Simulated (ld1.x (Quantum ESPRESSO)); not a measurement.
# BLYP TM semilocal dataset for polonium (Po), scalar-relativistic all-electron reference.

The input file (ld1.x (Quantum ESPRESSO) 7.5):

```
&input
   title='Po', zed=84., rel=1, dft='BLYP', iswitch=3,
   config='[Xe] 4f14 5d10 6s2 6p3.5',
   nld=3, rlderiv=2.45, eminld=-5.0, emaxld=5.0, deld=0.02
 /
 &inputp
   pseudotype=1, tm=.true., lloc=2,
   nlcc=.true., new_core_ps=.true.,
   file_pseudopw='Po.pp', file_wfcaegen='ae.wfc', file_wfcncgen='nc.wfc'
 /
3
6S  1  0   2.00   0.00  1.85  1.85  0.0
6P  2  1   3.50   0.00  2.25  2.25  0.0
5D  3  2  10.00   0.00  1.80  1.80  0.0
 &test
   configts(1)='5d10 6s2 6p3.5'
 /
```

Command:

```bash
ld1.x < Po.in > Po.out
```

Output (shortened: banner, matrices, multipoles, cross overlaps and the repeated all-electron block are left out):

```
Program LD1 v.7.5
     --------------------------- All-electron run ----------------------------

     Po
     scalar relativistic calculation

     atomic number is 84.00
     dft =BLYP   lsd =0 sic =0 latt =0  beta=0.20 tr2=1.0E-14
     Exchange-correlation= BLYP
                           (   1   3   1   3   0   0   0)
     mesh =1283 r(mesh) =  98.90732 a.u. xmin = -7.00 dx = 0.01250
     1 Ry =  13.60569312 eV, c = 137.03599908

     n l     nl                  e(Ry)          e(Ha)          e(eV)
     1 0     1S 1( 2.00)     -6857.6457     -3428.8229    -93303.0233
     2 0     2S 1( 2.00)     -1237.9120      -618.9560    -16842.6514
     2 1     2P 1( 6.00)     -1055.6731      -527.8366    -14363.1643
     3 0     3S 1( 2.00)      -300.6442      -150.3221     -4090.4722
     3 1     3P 1( 6.00)      -248.7852      -124.3926     -3384.8947
     4 0     4S 1( 2.00)       -70.1227       -35.0613      -954.0675
     4 1     4P 1( 6.00)       -53.1416       -26.5708      -723.0281
     3 2     3D 1(10.00)      -197.5929       -98.7964     -2688.3882
     5 0     5S 1( 2.00)       -12.9248        -6.4624      -175.8502
     5 1     5P 1( 6.00)        -8.0889        -4.0445      -110.0555
     4 2     4D 1(10.00)       -34.0110       -17.0055      -462.7434
     4 3     4F 1(14.00)       -13.0092        -6.5046      -176.9990
     5 2     5D 1(10.00)        -2.7258        -1.3629       -37.0858
     6 0     6S 1( 2.00)        -1.5209        -0.7605       -20.6931
     6 1     6P 1( 3.50)        -0.6646        -0.3323        -9.0428

     final scf error:  8.4E-15 reached in  27 iterations

     Etot =  -44387.385159 Ry,  -22193.692579 Ha, -603921.141000 eV

     Ekin =   50556.940526 Ry,   25278.470263 Ha,  687862.218033 eV
     Encl = -111087.939425 Ry,  -55543.969713 Ha,-1511428.413483 eV
     Eh   =   16951.128794 Ry,    8475.564397 Ha,  230631.856460 eV
     Exc  =    -807.515054 Ry,    -403.757527 Ha,  -10986.802011 eV

     normalization and overlap integrals

     s(1S/1S) =  1.000000  <r> =   0.0155  <r2> =    0.0003  r(max) =   0.0095
     s(2S/2S) =  1.000000  <r> =   0.0654  <r2> =    0.0051  r(max) =   0.0554
     s(2P/2P) =  1.000000  <r> =   0.0597  <r2> =    0.0044  r(max) =   0.0465
     s(3S/3S) =  1.000000  <r> =   0.1687  <r2> =    0.0326  r(max) =   0.1563
     s(3P/3P) =  1.000000  <r> =   0.1711  <r2> =    0.0340  r(max) =   0.1563
     s(4S/4S) =  1.000000  <r> =   0.3700  <r2> =    0.1544  r(max) =   0.3479
     s(4P/4P) =  1.000000  <r> =   0.3954  <r2> =    0.1776  r(max) =   0.3703
     s(3D/3D) =  1.000000  <r> =   0.1551  <r2> =    0.0281  r(max) =   0.1280
     s(5S/5S) =  1.000000  <r> =   0.8088  <r2> =    0.7323  r(max) =   0.7552
     s(5P/5P) =  1.000000  <r> =   0.9206  <r2> =    0.9544  r(max) =   0.8346
     s(4D/4D) =  1.000000  <r> =   0.4143  <r2> =    0.1979  r(max) =   0.3750
     s(4F/4F) =  1.000000  <r> =   0.4290  <r2> =    0.2191  r(max) =   0.3351
     s(5D/5D) =  1.000000  <r> =   1.1746  <r2> =    1.5901  r(max) =   0.9942
     s(6S/6S) =  1.000000  <r> =   2.0346  <r2> =    4.6679  r(max) =   1.7890
     s(6P/6P) =  1.000000  <r> =   2.7264  <r2> =    8.5126  r(max) =   2.2686

     ------------------------ End of All-electron run ------------------------

     --------------------- Generating NC pseudopotential ---------------------

      Generating local pot.: lloc=2, matching radius rcloc =   1.8000

      Computing core charge for nlcc:

       r > 0.82 : true rho core
      Core charge pseudized with two Bessel functions
      Integrated core pseudo-charge :  21.65

      Wfc   6S  rcut= 1.857  Using Troullier-Martins method

      Wfc   6P  rcut= 2.269  Using Troullier-Martins method

     ------------------- End of pseudopotential generation -------------------

     Computing logarithmic derivative in   2.46072
     Computing logarithmic derivative in   2.46072
     Computing the partial wave expansion
     R is outside the sphere for l=    0 j= 0.00
     R is outside the sphere for l=    1 j= 0.00
       no projector for channel:   2

     ---------------------- Testing the pseudopotential ----------------------

     Po
     scalar relativistic calculation

     atomic number is 84.00   valence charge is 16.00
     dft =BLYP   lsd =0 sic =0 latt =0  beta=0.20 tr2=1.0E-14
     mesh =1283 r(mesh) =  98.90732 xmin = -7.00 dx = 0.01250

     n l     nl             e AE (Ry)        e PS (Ry)    De AE-PS (Ry)
     3 2     5D   1(10.00)       -2.72575       -2.72576        0.00001
     1 0     6S   1( 2.00)       -1.52092       -1.52092        0.00001
     2 1     6P   1( 3.50)       -0.66463       -0.66463        0.00000

     eps = 4.0E-15  iter = 17

     Etot =  -44387.385159 Ry,  -22193.692579 Ha, -603921.141000 eV
     Etotps =  -228.631655 Ry,    -114.315827 Ha,   -3110.692134 eV

     Ekin =      89.744476 Ry,      44.872238 Ha,    1221.035801 eV
     Encl =    -370.669081 Ry,    -185.334541 Ha,   -5043.209768 eV
     Ehrt =     136.470798 Ry,      68.235399 Ha,    1856.779797 eV
     Ecxc =     -86.909029 Ry,     -43.454514 Ha,   -1182.457574 eV
     (Ecc =     -62.578262 Ry,     -31.289131 Ha,    -851.420627 eV)
     Epseu=       2.731181 Ry,       1.365590 Ha,      37.159610 eV

     ---------------------- End of pseudopotential test ----------------------
```

Generation and configuration tests took about 2 s on one core of a shared server CPU.

Transferability test of the new file with ld1.x, input:

```
&input
   title='Po', zed=84., rel=1, dft='BLYP', iswitch=2,
   config='[Xe] 4f14 5d10 6s2 6p3.5'
 /
 &test
   file_pseudo='Po.pp', nconf=8,
   configts(1)='5d10 6s2 6p3.5',
   configts(2)='5d10 6s2 6p4',
   configts(3)='5d10 6s2 6p3',
   configts(4)='5d10 6s2 6p2',
   configts(5)='5d10 6s0 6p6',
   configts(6)='5d10 6s1 6p5',
   configts(7)='5d10 6s1 6p4',
   configts(8)='5d9 6s2 6p4'
 /
```

```bash
ld1.x < Po.test.in > Po.test.out
```

Pseudopotential blocks of its output, shortened (energy terms left out):

```
     ---------------------- Testing the pseudopotential ----------------------

     n l     nl             e AE (Ry)        e PS (Ry)    De AE-PS (Ry)
     3 2     5D   1(10.00)       -2.72575       -2.72576        0.00001
     1 0     6S   1( 2.00)       -1.52092       -1.52092        0.00001
     2 1     6P   1( 3.50)       -0.66463       -0.66463        0.00000

     eps = 3.4E-15  iter = 12

     Etot =  -44387.385159 Ry,  -22193.692579 Ha, -603921.141000 eV
     Etotps =  -228.631657 Ry,    -114.315828 Ha,   -3110.692158 eV

     ---------------------- End of pseudopotential test ----------------------

          ---------------------- Testing the pseudopotential ----------------------

     n l     nl             e AE (Ry)        e PS (Ry)    De AE-PS (Ry)
     3 2     5D   1(10.00)       -2.42497       -2.42661        0.00164
     1 0     6S   1( 2.00)       -1.23468       -1.23494        0.00026
     2 1     6P   1( 4.00)       -0.40296       -0.40304        0.00008

     eps = 1.3E-15  iter = 13

     Etot =  -44387.651079 Ry,  -22193.825539 Ha, -603924.759031 eV
     Etotps =  -228.897724 Ry,    -114.448862 Ha,   -3114.312195 eV
     dEtot_ae =      -0.265920 Ry
     dEtot_ps =      -0.266068 Ry,   Delta E=       0.000147 Ry

     ---------------------- End of pseudopotential test ----------------------

          ---------------------- Testing the pseudopotential ----------------------

     n l     nl             e AE (Ry)        e PS (Ry)    De AE-PS (Ry)
     3 2     5D   1(10.00)       -3.05141       -3.04927       -0.00213
     1 0     6S   1( 2.00)       -1.82762       -1.82731       -0.00031
     2 1     6P   1( 3.00)       -0.94497       -0.94486       -0.00011

     eps = 8.3E-15  iter = 13

     Etot =  -44386.983656 Ry,  -22193.491828 Ha, -603915.678277 eV
     Etotps =  -228.229982 Ry,    -114.114991 Ha,   -3105.227100 eV
     dEtot_ae =       0.401503 Ry
     dEtot_ps =       0.401674 Ry,   Delta E=      -0.000172 Ry

     ---------------------- End of pseudopotential test ----------------------

          ---------------------- Testing the pseudopotential ----------------------

     n l     nl             e AE (Ry)        e PS (Ry)    De AE-PS (Ry)
     3 2     5D   1(10.00)       -3.76396       -3.75624       -0.00772  !
     1 0     6S   1( 2.00)       -2.48989       -2.48889       -0.00100
     2 1     6P   1( 2.00)       -1.55098       -1.55070       -0.00028

     eps = 7.8E-15  iter = 15

     Etot =  -44385.740879 Ry,  -22192.870440 Ha, -603898.769442 eV
     Etotps =  -226.986791 Ry,    -113.493396 Ha,   -3088.312624 eV
     dEtot_ae =       1.644279 Ry
     dEtot_ps =       1.644865 Ry,   Delta E=      -0.000586 Ry

     ---------------------- End of pseudopotential test ----------------------

          ---------------------- Testing the pseudopotential ----------------------

     n l     nl             e AE (Ry)        e PS (Ry)    De AE-PS (Ry)
     3 2     5D   1(10.00)       -2.64941       -2.65568        0.00627  !
     1 0     6S   1( 0.00)       -1.37402       -1.37510        0.00108
     2 1     6P   1( 6.00)       -0.49123       -0.49066       -0.00057

     eps = 6.0E-15  iter = 19

     Etot =  -44385.935586 Ry,  -22192.967793 Ha, -603901.418565 eV
     Etotps =  -227.180146 Ry,    -113.590073 Ha,   -3090.943345 eV
     dEtot_ae =       1.449572 Ry
     dEtot_ps =       1.451511 Ry,   Delta E=      -0.001939 Ry

     ---------------------- End of pseudopotential test ----------------------

          ---------------------- Testing the pseudopotential ----------------------

     n l     nl             e AE (Ry)        e PS (Ry)    De AE-PS (Ry)
     3 2     5D   1(10.00)       -2.53978       -2.54357        0.00379
     1 0     6S   1( 1.00)       -1.30654       -1.30719        0.00065
     2 1     6P   1( 5.00)       -0.44832       -0.44809       -0.00023

     eps = 2.6E-15  iter = 18

     Etot =  -44386.806079 Ry,  -22193.403039 Ha, -603913.262218 eV
     Etotps =  -228.052054 Ry,    -114.026027 Ha,   -3102.806256 eV
     dEtot_ae =       0.579080 Ry
     dEtot_ps =       0.579603 Ry,   Delta E=      -0.000523 Ry

     ---------------------- End of pseudopotential test ----------------------

          ---------------------- Testing the pseudopotential ----------------------

     n l     nl             e AE (Ry)        e PS (Ry)    De AE-PS (Ry)
     3 2     5D   1(10.00)       -3.17032       -3.17020       -0.00012
     1 0     6S   1( 1.00)       -1.90384       -1.90377       -0.00008
     2 1     6P   1( 4.00)       -0.99763       -0.99706       -0.00056

     eps = 7.4E-15  iter = 17

     Etot =  -44386.089267 Ry,  -22193.044633 Ha, -603903.509494 eV
     Etotps =  -227.335291 Ry,    -113.667645 Ha,   -3093.054200 eV
     dEtot_ae =       1.295892 Ry
     dEtot_ps =       1.296366 Ry,   Delta E=      -0.000474 Ry

     ---------------------- End of pseudopotential test ----------------------

          ---------------------- Testing the pseudopotential ----------------------

     n l     nl             e AE (Ry)        e PS (Ry)    De AE-PS (Ry)
     3 2     5D   1( 9.00)       -3.40362       -3.42454        0.02092  !
     1 0     6S   1( 2.00)       -1.98755       -1.98526       -0.00229
     2 1     6P   1( 4.00)       -1.03916       -1.03425       -0.00491

     eps = 3.5E-15  iter = 16

     Etot =  -44384.748985 Ry,  -22192.374492 Ha, -603885.274030 eV
     Etotps =  -225.982898 Ry,    -112.991449 Ha,   -3074.653966 eV
     dEtot_ae =       2.636174 Ry
     dEtot_ps =       2.648758 Ry,   Delta E=      -0.012585 Ry

     ---------------------- End of pseudopotential test ----------------------
```
